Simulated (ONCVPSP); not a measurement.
## Potentials for Fr compared

Generated with ld1.x 7.5 (TM, RRKJ, ultrasoft, PAW), atompaw 4.2 or ONCVPSP 4.0.1. The cutoff is in Ry: for ld1.x and atompaw files where the sum of valence levels is converged to 10 mRy in a Bessel basis, for ONCV files where the hardest occupied wave has 1 mHa per electron of residual kinetic energy. The error is the largest all-electron minus pseudo excitation energy over each file’s own four to seven test configurations (ionisations up to +4, promotions, holes and added fractions of an electron), all of which were solved. The labels leave out finer settings (local radius, basis sizes, second energies), which also bear on the numbers. Spin-polarised tests are not counted. The rows are a selection from randomly drawn settings: files with unsolved tests, undetermined cutoffs or missed reference levels are left out.

```tsv
potential	cutoff (Ry)	largest error (meV)	bound ghosts
ONCV, PBEsol, scalar-relativistic, rc 2.95/3.30/3.40 (spd), local smoothed, core correction yes, reference 6s2 6p6 7s0.5, qcut 5.1/4/2.9, projectors 3/2/2	15	-72	none
ONCV, PBE, fully relativistic, rc 3.30/2.85/2.85 (spd), local d, core correction yes, reference 6s2 6p6 7s0.75, qcut 3.9/4.9/3.9, projectors 2/2/0	13	-30	none
ONCV, PBE, scalar-relativistic, rc 1.90/2.85/2.85 (spd), local smoothed, core correction yes, reference 6s2 6p6, qcut 2.9/5.3/3.4, projectors 1/2/1	52	+131	none
ONCV, LDA (Perdew-Zunger), scalar-relativistic, rc 3.40/3.45/3.45 (spd), local smoothed, core correction yes, reference 6s2 6p6 7s1, qcut 2.9/3.2/3, projectors 2/2/1	7	-365	none
ONCV, PBE, fully relativistic, rc 2.65/2.05/2.10 (spd), local smoothed, core correction yes, reference 6s2 6p6 7s1, qcut 3.8/4.8/3.9, projectors 2/2/1	21	-126	none
```

(1) Fill in the row for Fr: ONCV, PBE, scalar-relativistic, rc 2.50/2.85/2.90 (spd), local smoothed, core correction yes, reference 6s2 6p6 7s1, qcut 3.6/4.8/3.3, projectors 2/2/2.

Answers

(1) cutoff 13 Ry, largest error -129 meV, bound ghosts: none.

Cost: 6 timed runs behind this needed 3.8 to 7.6 s of wall time each (median 4.6 s), on one thread (processor not recorded).
